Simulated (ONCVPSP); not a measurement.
**Pseudopotential generation for terbium (Tb): ONCV, LDA (Perdew-Zunger), scalar-relativistic.**

Input for ONCVPSP 4.0.1:

```
# ATOM AND REFERENCE CONFIGURATION
# atsym  z   nc   nv     iexc    psfile
  Tb 65.00    9    5        3      upf
#
#   n    l    f
    1    0    2.00
    2    0    2.00
    2    1    6.00
    3    0    2.00
    3    1    6.00
    3    2   10.00
    4    0    2.00
    4    1    6.00
    4    2   10.00
    4    3    8.00
    5    0    2.00
    5    1    6.00
    5    2    1.00
    6    0    2.00
#
# PSEUDOPOTENTIAL AND OPTIMIZATION
# lmax
    3
#
#   l,   rc,      ep,       ncon, nbas, qcut
    0    2.40    0.00    4    8    4.50
    1    2.05    0.00    4    8    8.10
    2    2.15    0.00    4    8    4.40
    3    1.30    0.00    4    8   12.20
#
# LOCAL POTENTIAL
# lloc, lpopt,  rc(5),   dvloc0
    3    5    1.30    0.00
#
# VANDERBILT-KLEINMAN-BYLANDER PROJECTORs
# l, nproj, debl
    0    2    2.90
    1    2    1.30
    2    2    1.20
    3    0    4.00
#
# MODEL CORE CHARGE
# icmod, fcfact, rcfact
    0    0.00    0.00
#
# LOG DERIVATIVE ANALYSIS
# epsh1, epsh2, depsh
   -3.00    5.00    0.02
#
# OUTPUT GRID
# rlmax, drl
    6.00    0.01
#
# TEST CONFIGURATIONS
# ncnf
    4
# nvcnf
#   n    l    f
    5
    4    3    9.00
    5    0    2.00
    5    1    6.00
    5    2    0.00
    6    0    2.00
#
    5
    4    3    9.00
    5    0    2.00
    5    1    6.00
    5    2    0.00
    6    0    1.00
#
    5
    4    3    9.00
    5    0    2.00
    5    1    6.00
    5    2    0.00
    6    0    0.00
#
    5
    4    3    9.00
    5    0    2.00
    5    1    5.00
    5    2    0.00
    6    0    2.00
#
```

Command:

```bash
oncvpsp.x < Tb.dat > Tb.out
```

Resulting log (shortened: citation, most of the input echo, consistency checks and plot data are left out):

```
[... start of the log left out ...]
       1                       -2.132787     71.73  WARNING - GHOST(-)
   2   1       -1.028554       -1.026695     71.73

   3   2       -0.095071       -0.085805     73.77

 Testing for highly-localized positive-energy ghosts
       l    <radius>/rc     E Basis Diag.   E Cutoff

       2        0.656155        5.964891     73.77  WARNING - GHOST(+)

Test configuration 0

   n   l     f        eae           eps        diff
   1   0  2.0000-1904.36029382
   2   0  2.0000 -315.93765729
   2   1  6.0000 -280.87912985
   3   0  2.0000  -70.28036360
   3   1  6.0000  -59.46963122
   3   2 10.0000  -45.35344112
   4   0  2.0000  -14.11207137
   4   1  6.0000  -10.54577766
   4   2 10.0000   -5.64938388
   4   3  8.0000   -0.33697805   -0.33697690    1.14D-06
   5   0  2.0000   -1.88887885   -1.88887769    1.16D-06
   5   1  6.0000   -1.02855833   -1.02855390    4.44D-06
   5   2  1.0000   -0.09507267   -0.09507118    1.49D-06
   6   0  2.0000   -0.15962366   -0.15962292    7.46D-07

    Total energies and differences
      AE_ref= -1.17010668D+04  AE_tst= -1.17010668D+04  dif=  0.00D+00
      PS_ref= -1.25276229D+02  PS_tst= -1.25276229D+02  dif=  0.00D+00
      PSP excitation error=  0.00D+00

Test configuration 1

sratom123: lschfb convergence ERROR n,l,iter=   4   3   4
```

The run stopped because the all-electron bound-state solver failed for one shell.

The run took about 1.8 s on one core of a shared server CPU.
